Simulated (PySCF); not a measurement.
PySCF input for C₃H₅GeNO, SMILES C=[CH][Ge@@H]1[N]=C[O]1, PBE0-D3(BJ)/def2-SVP. Geometry optimised at PBE0-D3(BJ)/def2-SVP. The structure was generated by enumeration; whether it is a known compound was not checked. The values are those of a single conformer.

```python
import numpy as np
from pyscf import gto, scf, dft, df
from pyscf.hessian import thermo

mol = gto.M(
    atom='''
    C    -2.40248361   -0.54439370   -0.22098294
    C    -1.71314409    0.58672196   -0.04023674
    Ge    0.17513734    0.50728730    0.29448346
    N     1.39452803    0.15841348   -1.10014552
    C     1.44735864   -1.02897055   -0.61478571
    O     0.69046034   -1.30537665    0.46674572
    H    -1.91054976   -1.52255801   -0.19060992
    H    -3.48344369   -0.53762249   -0.39874416
    H    -2.22238192    1.55688391   -0.06124332
    H     0.67270082    1.37958528    1.45642994
    H     2.06351517   -1.85550999   -1.00621788
    ''',
    basis='def2-SVP',
    charge=0,
    spin=0,
    max_memory=1600,
    verbose=3,
)
mf = dft.RKS(mol, xc='pbe0').density_fit(auxbasis='def2-universal-jkfit')
mf.disp = 'd3bj'
mf.grids.level = 3
mf.conv_tol = 1e-11
mf.max_cycle = 100
mf.kernel()

# [left out here: the lines that compute and print the analytic Hessian (its translational invariance restored by hand, since the grid's response is missing), thermochemistry and intensities]
```

Log of the run:

```
[...]
Mode                                 6                   7                   8
Irrep
Freq [cm^-1]                      521.3315            541.1633            601.5448
Reduced mass [au]                   2.1133              5.2586              1.4236
Force const [Dyne/A]                0.3384              0.9074              0.3035
Char temp [K]                     750.0799            778.6135            865.4890
Normal mode                   x     y     z       x     y     z       x     y     z
       0   C                 0.01  0.01 -0.02   -0.03 -0.01  0.00    0.03  0.02  0.01
       1   C                -0.05  0.02  0.12   -0.06  0.02 -0.07    0.10 -0.03 -0.02
       2  Ge                -0.02 -0.01  0.00   -0.01  0.01  0.05   -0.03  0.00  0.02
       3   N                 0.12 -0.02 -0.01    0.08 -0.09 -0.12    0.00 -0.02  0.00
       4   C                -0.00 -0.03 -0.06    0.07 -0.04 -0.03    0.03 -0.01 -0.02
       5   O                 0.03  0.05  0.00   -0.00  0.06 -0.05   -0.01 -0.04 -0.04
       6   H                 0.02  0.02  0.28    0.05  0.02 -0.13   -0.04 -0.02 -0.07
       7   H                 0.08 -0.03 -0.44   -0.06 -0.09  0.21    0.02  0.12  0.12
       8   H                 0.02  0.05 -0.25   -0.12 -0.01  0.10    0.14 -0.01  0.09
       9   H                 0.10  0.14 -0.15   -0.05 -0.05  0.10   -0.01  0.63 -0.46
      10   H                -0.13 -0.11 -0.09    0.07 -0.09  0.08    0.06 -0.00  0.01
Mode                                 9                  10                  11
Irrep
Freq [cm^-1]                      634.1225            742.7843            922.9957
Reduced mass [au]                   2.2419              1.1425             11.9921
Force const [Dyne/A]                0.5311              0.3714              6.0193
Char temp [K]                     912.3612           1068.7012           1327.9853
Normal mode                   x     y     z       x     y     z       x     y     z
       0   C                 0.04  0.02  0.01   -0.00 -0.01  0.00   -0.00 -0.00  0.00
       1   C                 0.15 -0.07  0.05    0.03 -0.02 -0.04   -0.00  0.00 -0.00
       2  Ge                -0.04  0.02 -0.00   -0.02  0.01  0.00    0.00 -0.00 -0.00
       3   N                 0.02 -0.03 -0.04    0.03  0.01  0.03   -0.10 -0.05  0.14
       4   C                 0.01 -0.02  0.01   -0.02 -0.01 -0.02    0.06 -0.09 -0.04
       5   O                 0.01  0.03 -0.01    0.02  0.00  0.02    0.02  0.13 -0.08
       6   H                -0.15 -0.07  0.02   -0.07 -0.05 -0.09   -0.01 -0.00  0.00
       7   H                 0.06  0.25 -0.05   -0.02  0.09  0.13    0.00  0.01 -0.01
       8   H                 0.22 -0.04 -0.00   -0.01 -0.04  0.06   -0.02 -0.01  0.00
       9   H                -0.20 -0.34  0.33    0.85 -0.29 -0.16    0.01 -0.02  0.00
      10   H                 0.00 -0.03  0.02   -0.03 -0.02 -0.03    0.06 -0.08 -0.05
Mode                                12                  13                  14
Irrep
Freq [cm^-1]                      999.0887           1008.1601           1011.9831
Reduced mass [au]                   1.1738              1.5282              1.3664
Force const [Dyne/A]                0.6903              0.9151              0.8245
Char temp [K]                    1437.4663           1450.5179           1456.0184
Normal mode                   x     y     z       x     y     z       x     y     z
       0   C                -0.08  0.02 -0.02    0.01 -0.00  0.02    0.03  0.00 -0.13
       1   C                 0.04 -0.04  0.01   -0.01  0.01 -0.00   -0.01  0.00  0.07
       2  Ge                -0.00  0.00  0.00   -0.00 -0.00 -0.00    0.00 -0.00  0.00
       3   N                -0.01 -0.00 -0.00   -0.03 -0.01 -0.03   -0.00 -0.00  0.00
       4   C                 0.02  0.01  0.02    0.12  0.05  0.10    0.01  0.00  0.00
       5   O                -0.00  0.00 -0.01   -0.02 -0.01 -0.02   -0.00 -0.00 -0.00
       6   H                 0.36  0.24  0.10   -0.05 -0.04 -0.07   -0.10 -0.04  0.39
       7   H                -0.10 -0.52  0.02    0.02  0.09 -0.05   -0.10  0.01  0.67
       8   H                 0.54  0.22  0.09   -0.08 -0.03 -0.02   -0.01 -0.00 -0.27
       9   H                 0.07 -0.05  0.01    0.05 -0.01 -0.01    0.00  0.01 -0.00
      10   H                -0.09 -0.03 -0.07   -0.58 -0.21 -0.46   -0.04 -0.02 -0.04
Mode                                15                  16                  17
Irrep
Freq [cm^-1]                     1030.9591           1174.0442           1264.4983
Reduced mass [au]                   1.0614              3.3187              1.3518
Force const [Dyne/A]                0.6647              2.6952              1.2735
Char temp [K]                    1483.3206           1689.1882           1819.3315
Normal mode                   x     y     z       x     y     z       x     y     z
       0   C                -0.00 -0.00  0.04   -0.01  0.00  0.00    0.05 -0.09  0.00
       1   C                -0.01 -0.00  0.05    0.01 -0.01  0.00   -0.09  0.05 -0.01
       2  Ge                -0.00  0.00  0.00   -0.00  0.01 -0.00    0.00  0.00  0.00
       3   N                -0.00 -0.00  0.00   -0.01  0.01  0.01   -0.00 -0.00  0.00
       4   C                -0.00 -0.00 -0.00    0.12 -0.03 -0.13   -0.00 -0.00  0.00
       5   O                 0.00  0.00  0.00   -0.09 -0.02  0.12   -0.00  0.00  0.00
       6   H                 0.10  0.03 -0.65    0.02  0.02  0.00   -0.25 -0.25 -0.05
       7   H                -0.02 -0.01  0.16   -0.00  0.00 -0.02    0.04  0.21  0.02
       8   H                 0.12  0.05 -0.68   -0.00 -0.01  0.00    0.58  0.42  0.13
       9   H                 0.00  0.01 -0.01   -0.02 -0.05  0.05   -0.01  0.01  0.01
      10   H                 0.02  0.01  0.02    0.24  0.18 -0.39    0.03  0.04 -0.03
Mode                                18                  19                  20
Irrep
Freq [cm^-1]                     1300.6938           1410.1506           1636.0847
Reduced mass [au]                   1.4310              1.1659              8.0213
Force const [Dyne/A]                1.4264              1.3660             12.6505
Char temp [K]                    1871.4087           2028.8928           2353.9616
Normal mode                   x     y     z       x     y     z       x     y     z
       0   C                -0.00 -0.01 -0.00    0.00  0.00  0.00   -0.02 -0.03 -0.00
       1   C                -0.00 -0.00  0.00   -0.07 -0.08 -0.02    0.02  0.02  0.01
       2  Ge                -0.00  0.00 -0.00    0.00 -0.00  0.00    0.00  0.00 -0.00
       3   N                -0.03  0.08 -0.00    0.00 -0.00  0.00    0.00 -0.15  0.06
       4   C                 0.08 -0.03 -0.09   -0.00  0.00  0.00    0.00  0.19 -0.09
       5   O                -0.01 -0.03  0.03    0.00  0.00 -0.00   -0.00 -0.02  0.01
       6   H                 0.00 -0.00  0.00    0.56  0.30  0.11    0.03 -0.01  0.01
       7   H                 0.00  0.02 -0.01    0.02  0.65  0.04   -0.02  0.02 -0.01
       8   H                 0.04  0.02  0.01    0.09 -0.00  0.02   -0.01  0.01 -0.00
       9   H                -0.02 -0.03  0.03    0.00  0.00  0.00   -0.02 -0.04  0.03
      10   H                -0.22 -0.57  0.55    0.00  0.01  0.00   -0.13 -0.00  0.17
Mode                                21                  22                  23
Irrep
Freq [cm^-1]                     1678.2937           2175.2395           3139.9037
Reduced mass [au]                   4.8501              1.0213              1.0951
Force const [Dyne/A]                8.0489              2.8473              6.3613
Char temp [K]                    2414.6909           3129.6853           4517.6223
Normal mode                   x     y     z       x     y     z       x     y     z
       0   C                -0.10 -0.16 -0.03   -0.00  0.00 -0.00   -0.00 -0.00 -0.00
       1   C                 0.11  0.14  0.03    0.00 -0.00 -0.00    0.00  0.00  0.00
       2  Ge                -0.00 -0.00 -0.00   -0.00 -0.01 -0.01    0.00 -0.00 -0.00
       3   N                -0.00  0.02 -0.01   -0.00 -0.00  0.00    0.00 -0.00  0.00
       4   C                -0.00 -0.03  0.02    0.00  0.00 -0.00   -0.05  0.07  0.03
       5   O                 0.00  0.00 -0.00   -0.00  0.00 -0.00    0.00  0.00 -0.00
       6   H                 0.25 -0.01  0.04    0.00  0.00 -0.00   -0.01  0.01 -0.00
       7   H                -0.12  0.19 -0.01   -0.00 -0.00  0.00    0.02 -0.00  0.00
       8   H                -0.12  0.05 -0.02   -0.00 -0.01 -0.00   -0.00  0.00 -0.00
       9   H                -0.01  0.01 -0.01    0.33  0.56  0.75   -0.00  0.00  0.00
      10   H                 0.02  0.00 -0.03    0.00  0.00  0.01    0.53 -0.71 -0.34
Mode                                24                  25                  26
Irrep
Freq [cm^-1]                     3146.6032           3186.5031           3250.0637
Reduced mass [au]                   1.0596              1.0945              1.1182
Force const [Dyne/A]                6.1812              6.5479              6.9590
Char temp [K]                    4527.2615           4584.6685           4676.1181
Normal mode                   x     y     z       x     y     z       x     y     z
       0   C                 0.04  0.05  0.01   -0.00 -0.02 -0.00   -0.08  0.05 -0.01
       1   C                -0.01  0.01 -0.00   -0.03  0.08 -0.00   -0.00  0.01 -0.00
       2  Ge                 0.00  0.00  0.00    0.00  0.00  0.00    0.00  0.00  0.00
       3   N                 0.00 -0.00  0.00   -0.00  0.00 -0.00   -0.00  0.00  0.00
       4   C                -0.00  0.00  0.00   -0.00 -0.00  0.00    0.00 -0.00 -0.00
       5   O                 0.00 -0.00 -0.00    0.00 -0.00 -0.00   -0.00 -0.00 -0.00
       6   H                 0.30 -0.57  0.02   -0.08  0.16 -0.00    0.30 -0.61  0.02
       7   H                -0.70  0.02 -0.11    0.04 -0.00  0.01    0.63 -0.00  0.10
       8   H                 0.07 -0.14  0.00    0.44 -0.83  0.02    0.05 -0.10  0.00
       9   H                 0.00 -0.00 -0.00   -0.00 -0.00 -0.00   -0.00  0.00 -0.00
      10   H                 0.01 -0.02 -0.01    0.00  0.00 -0.00   -0.00  0.00  0.00
temperature 298.1500 [K]
pressure 101325.00 [Pa]
Rotational constants [GHz] 4.73850 2.20450 1.85245
Symmetry number 1
Zero-point energy (ZPE) 0.07509 [Eh]   197142.043 [J/mol]
                           tot       elec      trans        rot        vib
Entropy [J/mol/K]       348.244      0.000    170.703    113.845     63.696
Cv [J/mol/K]             99.838      0.000     12.472     12.472     74.894
Cp [J/mol/K]            108.152      0.000     20.786     12.472     74.894
Internal energy [J/mol]                      3718.434   3718.434 207807.274
Internal energy [Eh]   -2323.19581  -2323.27779
Enthalpy [J/mol]                             6197.391   3718.434 207807.274
Enthalpy [Eh]          -2323.19487
Gibbs free energy [J/mol]                  -44697.579 -30224.583 188816.424
Gibbs free energy [Eh] -2323.23441
mode   freq/cm-1   IR/(km/mol)
   1       85.25         0.169
   2      117.82         1.464
   3      167.58         0.860
   4      302.59         0.340
   5      431.39        25.020
   6      478.75        26.266
   7      521.33        38.876
   8      541.16        37.076
   9      601.54        23.565
  10      634.12        15.530
  11      742.78       137.696
  12      923.00        20.863
  13      999.09         3.970
  14     1008.16        10.698
  15     1011.98        10.309
  16     1030.96        29.498
  17     1174.04       148.498
  18     1264.50         2.364
  19     1300.69         6.918
  20     1410.15        19.394
  21     1636.08       130.119
  22     1678.29        12.086
  23     2175.24       123.480
  24     3139.90        35.864
  25     3146.60         5.621
  26     3186.50         1.876
  27     3250.06         0.682
max |gradient| / (hartree/bohr): 7.16026464466819e-05
APT charges: [-0.0491 -0.3641  1.3602 -0.7228  0.626  -0.7925  0.0683  0.0534  0.0327
 -0.2593  0.047 ]
```

The run converged.
